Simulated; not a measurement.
Question: The mean radii <r> (bohr) of the occupied orbitals of an atom or ion are listed with their occupations. Method: scalar-relativistic Kohn-Sham, exchange-only PBE, spin-polarised, spherical densities, finite nucleus; Fermi nuclear charge, rms radius of each element as measured or else 0.836 A^(1/3) + 0.57 fm; computed with a radial shooting solver on a logarithmic mesh with Libxc functionals.

orbital  occ.      <r>
1s up       1  0.01069
1s down     1  0.01069
2s up       1  0.04483
2s down     1  0.04483
2p up       3  0.04412
2p down     3  0.04412
3s up       1   0.1165
3s down     1   0.1165
3p up       3   0.1247
3p down     3   0.1247
3d up       5   0.1146
3d down     5   0.1146
4s up       1   0.2489
4s down     1   0.2489
4p up       3   0.2757
4p down     3   0.2757
4d up       5   0.2847
4d down     5   0.2847
4f up       7   0.2720
4f down     7   0.2720
5s up       1   0.4965
5s down     1   0.4965
5p up       3   0.5696
5p down     3   0.5696
5d up       5   0.6492
5d down     5   0.6488
6s up       1    1.055
6s down     1    1.047
6p up       3    1.333
6p down     3    1.314
5f up       7   0.8333
5f down     7   0.8252
7s up       1    2.569
6d up       4    1.984

Name the element and its charge. Open shells, if any, are filled with parallel spins first.

Answer: Z = 107, bohrium, charge +2: Bh2+ in [Rn] 5f14 6d4 7s1. The 1s radius gives Z: for a bare nucleus <r> = (2 gamma + 1)/(2Z) with gamma = sqrt(1 - (Z/c)^2), 0.01051 bohr for Z = 107, and screening makes it slightly larger (0.01069 here). The occupations add up to 105, and the charge is Z minus that.

Run time: the run behind this took 0.48 s of wall time on one thread of Arm Neoverse N1. The host was shared with other jobs.
